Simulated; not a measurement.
Reaction (hydrogenolysis of a Zn–N bond): `[F][Zn][N]([SiH3])[SiH3]` + H₂ → `[F][ZnH]` + `[SiH3]N[SiH3]`

Calculated with an electronic-structure code (gas phase, PBE0-D4/def2-TZVP geometries, no zero-point term in ΔE). CCSD(T)/CBS is the MP2 limit (def2-TZVPP, def2-QZVPP) plus CCSD(T) − MP2 in def2-TZVPP, frozen cores. This one scheme is used for every species. DFT in def2-TZVPP. Scalar relativity is left out up to krypton. Each species was taken in one conformer, which may not be the lowest.

```
       level  ΔE (kJ/mol)
CAM-B3LYP-D4         -7.8
 HF/def2-SVP        -12.2
```

What does CCSD(T)/CBS give? (An estimate is asked.)

Computed: +10.0 kJ/mol. The listed levels differ from it by -17.8, -22.2 kJ/mol.

Largest T1 diagnostic among the species: 0.018.

From r2SCAN to r2SCAN0 (25 % exact exchange), in def2-TZVPP and without D4, ΔE moves by −3.1 kJ/mol. Leaving LDA and LC-ωPBE aside and taking each functional with its dispersion term where it has one, the values, not all of them listed here, spread over 14.3 kJ/mol, from B97M-V to PBE-QIDH.

CCSD(T)/CBS has its own doubt, a few kJ/mol, so smaller differences from it don't rank the levels.

Wall-clock times of runs on species here (2 to 11 atoms): CCSD(T)/def2-SVP single point (2 runs), 0.1 to 3.7 s each on 2 threads; PBE0-D4/def2-TZVP vibrational analysis (4 runs), 0.15 s to 2.8 min each on 2 to 4 threads. They ran on AMD EPYC 7R13 or Intel Xeon 6975P-C (where recorded). Some hosts were shared, so the times are rough. The program was a development build.
